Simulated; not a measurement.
Ideal-gas functions of CH₃FSZn, SMILES `[F][Zn][CH2]S` at 600 K and 1 bar, from a frequency run at PBE0-D4/def2-TZVP.

Molar mass 131.49 g/mol, point group C1 (symmetry number 1), electronic degeneracy 1, moments of inertia 31.245, 331.835, 357.73 u Å². Harmonic wavenumbers (cm⁻¹, unscaled): 83, 138, 193, 211, 526, 624, 681, 752, 902, 1117, 1150, 1422, 2707, 3082, 3138.

Use S(trans) = R[1.5 ln M + 2.5 ln T − 1.1517]; rotational temperatures θ = 24.2544 K / I; S(rot) = R[ln(√π/σ · √(T³/θAθBθC)) + 1.5]; for each mode x = 1.438777 ν̃/T, S = R[x/(eˣ − 1) − ln(1 − e⁻ˣ)] and H = RT x/(eˣ − 1); 1 cm⁻¹ = 0.0119627 kJ/mol; R = 8.31446 J/(mol·K).

Question: By hand: the entropy, in J/(mol·K).

Answer: Translation 184.2. Rotation: θ = 0.7763, 0.0731, 0.0678 K, giving 120.1. Vibration, mode by mode: 21.75, 17.55, 14.79, 14.07, 6.91, 5.70, 5.10, 4.45, 3.35, 2.23, 2.10, 1.25, 0.09, 0.04, 0.04, in all 99.4. Electronic 0.0. Sum 403.7 J/(mol·K).

Question: By hand: H − E and G − E in kJ/mol, counted from the electronic energy.

Answer: Zero-point energy ½ × 16726 × 0.0119627 = 100.0; thermal vibration 28.9; translation, rotation and pV give 4 RT = 20.0. H − E = 148.9 kJ/mol, and G − E = 148.9 − 600 × 403.7/1000 = -93.3 kJ/mol.

Vibration gives 25 % of the entropy, 39.3 J/(mol·K) of it from the modes under 150 cm⁻¹: soft modes count most, and the harmonic formula is weakest for them. The sum counts one conformer and one mirror image; others add a mixing term.

Wall times of runs on this molecule (7 atoms): PBE0-D4/def2-TZVP relaxation, 19 s; PBE0-D4/def2-TZVP vibrational analysis, 78 s. They ran on 4 threads (processor not recorded). The program was a development build.
